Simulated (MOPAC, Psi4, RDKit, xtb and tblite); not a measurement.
Torsional profile of SMILES Cc1ccsc1-c1ccco1 (C9H8OS). Scanned: dihedral S5–C6–C7–O11; all other coordinates were relaxed at GFN2-xTB. Points at φ and −φ are mirror images. Heavy atoms are numbered in the order of the SMILES Cc1ccsc1-c1ccco1, hydrogens after them in the order of the atoms that carry them; the mirror image has the same energies with the sign of each dihedral reversed.

Methods: GFN2-xTB (xtb and tblite); UFF // GFN2-xTB (RDKit); PM3, restricted, heats of formation // GFN2-xTB (MOPAC); PBE-D3(BJ)/def2-SVP // GFN2-xTB (Psi4).

Energies relative to the lowest point of each profile, in kcal/mol; the last columns give the difference from PBE-D3(BJ):

```
φ / °  GFN2-xTB  UFF  PM3  PBE-D3(BJ)/def2-SVP  GFN2-xTB − PBE-D3(BJ)/def2-SVP  UFF − PBE-D3(BJ)/def2-SVP  PM3 − PBE-D3(BJ)/def2-SVP
-----  --------  ---  ---  -------------------  ------------------------------  -------------------------  -------------------------
-165        0.3  0.3  0.0                  0.8                            -0.6                       -0.6                       -0.8
-150        1.0  1.3  0.0                  1.2                            -0.3                        0.1                       -1.2
-135        2.1  3.1  0.0                  2.0                             0.1                        1.2                       -1.9
-120        3.3  5.2  0.1                  3.0                             0.3                        2.2                       -2.9
-105        4.4  7.1  0.1                  4.0                             0.3                        3.0                       -3.9
-90         4.8  7.6  0.2                  4.5                             0.3                        3.1                       -4.3
-75         4.3  6.5  0.3                  4.1                             0.2                        2.4                       -3.8
-60         3.3  4.7  0.3                  3.0                             0.3                        1.7                       -2.7
-45         2.2  3.2  0.4                  1.8                             0.5                        1.4                       -1.4
-30         1.4  2.6  0.7                  0.8                             0.6                        1.8                        0.0
-15         1.0  2.8  1.4                  0.2                             0.8                        2.7                        1.2
0           0.9  3.2  1.7                  0.0                             0.9                        3.2                        1.7
15          1.0  2.8  1.4                  0.2                             0.8                        2.7                        1.2
30          1.4  2.6  0.7                  0.8                             0.6                        1.8                        0.0
45          2.2  3.2  0.4                  1.8                             0.5                        1.4                       -1.4
60          3.3  4.7  0.3                  3.0                             0.3                        1.7                       -2.7
75          4.3  6.5  0.3                  4.1                             0.2                        2.4                       -3.8
90          4.8  7.6  0.2                  4.5                             0.3                        3.1                       -4.3
105         4.4  7.1  0.1                  4.0                             0.3                        3.0                       -3.9
120         3.3  5.2  0.1                  3.0                             0.3                        2.2                       -2.9
135         2.1  3.1  0.0                  2.0                             0.1                        1.2                       -1.9
150         1.0  1.3  0.0                  1.2                            -0.3                        0.1                       -1.2
165         0.3  0.3  0.0                  0.8                            -0.6                       -0.6                       -0.8
180         0.0  0.0  0.0                  0.7                            -0.7                       -0.7                       -0.7
```

GFN2-xTB is furthest from PBE-D3(BJ)/def2-SVP at 0 (0.9 kcal/mol, above); its mean absolute difference over the points is 0.4 kcal/mol.

UFF is furthest from PBE-D3(BJ)/def2-SVP at 0 (3.2 kcal/mol, above); its mean absolute difference over the points is 1.8 kcal/mol.

PM3 is furthest from PBE-D3(BJ)/def2-SVP at -90 (-4.3 kcal/mol, below); its mean absolute difference over the points is 2.1 kcal/mol.
